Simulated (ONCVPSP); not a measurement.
**Cutoff test, curium, ONCV**

- Element: curium
- Generator: ONCVPSP 4.0.1
- Type: optimised norm-conserving Vanderbilt (ONCV)
- Functional: LDA (Perdew-Zunger)
- Relativity: fully relativistic
- Frozen core: [Xe] 4f14 5d10
- Valence charge: 18
- Reference configuration: 5f7 6s2 6p6 6d1 7s1.75 7p0.25
- Partial waves: 6s+7s: rc 2.20 bohr, ncon 4, nbas 8, qcut 6.9 1/bohr, 2 projectors; 6p+7p: rc 2.90 bohr, ncon 4, nbas 8, qcut 5.5 1/bohr, 2 projectors; 6d: rc 2.65 bohr, ncon 4, nbas 9, qcut 3.7 1/bohr, 2 projectors, debl 3.1 Ha; 5f: rc 1.30 bohr, ncon 4, nbas 8, qcut 15.2 1/bohr, 2 projectors, debl 1 Ha
- Local potential: polynomial inside 0.95 bohr (lpopt 5, dvloc0 4 Ha)
- Core correction: Teter function fitted to the true core (icmod 2), fcfact 0.75

Open shells are filled in proportion to 2j + 1.

Problem. For each optimised wave give the share of its norm inside rc, the residual kinetic energy above qcut (Ha) and the cutoffs (Ha) for errors of 10, 1, 0.1 and 0.01 mHa per electron.

Solution.

| wave | norm inside rc | residual KE | 10 mHa | 1 mHa | 0.1 mHa | 0.01 mHa |
| --- | --- | --- | --- | --- | --- | --- |
| 6s | 0.962 | 3.4e-08 | 10.9 | 14.2 | 16.9 | 19.1 |
| 7s | 0.079 | 3.0e-08 | 8.9 | 13.1 | 16.3 | 19.0 |
| 6p j=3/2 | 0.954 | 7.0e-09 | 4.0 | 5.2 | 6.6 | 9.9 |
| 7p j=3/2 | 0.041 | 9.4e-09 | 2.5 | 4.0 | 5.5 | 10.0 |
| 6p j=1/2 | 0.987 | 3.1e-09 | 6.1 | 8.0 | 9.7 | 11.2 |
| 7p j=1/2 | 0.092 | 1.1e-08 | 4.0 | 6.0 | 7.5 | 8.8 |
| 6d j=5/2 | 0.413 | 4.7e-05 | 3.7 | 5.2 | 6.7 | 10.4 |
| d projector 2 j=5/2 | 0.171 | 6.6e-04 | 6.0 | 7.0 | 8.0 | 42.7 |
| 6d j=3/2 | 0.483 | 1.4e-04 | 4.2 | 5.7 | 7.5 | 25.3 |
| d projector 2 j=3/2 | 0.178 | 2.2e-03 | 6.3 | 7.3 | 13.6 | 27.0 |
| 5f j=7/2 | 0.625 | 2.7e-08 | 58.5 | 72.5 | 84.5 | 94.1 |
| f projector 2 j=7/2 | 0.072 | 2.7e-09 | 47.2 | 63.6 | 77.3 | 88.6 |
| 5f j=5/2 | 0.651 | 2.3e-08 | 59.7 | 73.4 | 85.0 | 94.7 |
| f projector 2 j=5/2 | 0.067 | 2.7e-09 | 47.9 | 64.2 | 77.8 | 89.1 |

The occupied waves need 73 Ha and 85 Ha for 1 and 0.1 mHa. Note: ghosts flagged at negative energy: s at -404.3 eV, p3/2 at -134.9 eV, p1/2 at -74.8 eV; GHOST(+) flagged for d5/2 at 60.7 eV, d3/2 at 78.8 eV. A true bound ghost makes a file unfit for plane-wave use.

The ONCVPSP run behind this took 14 s (wall time) on one thread (processor not recorded).
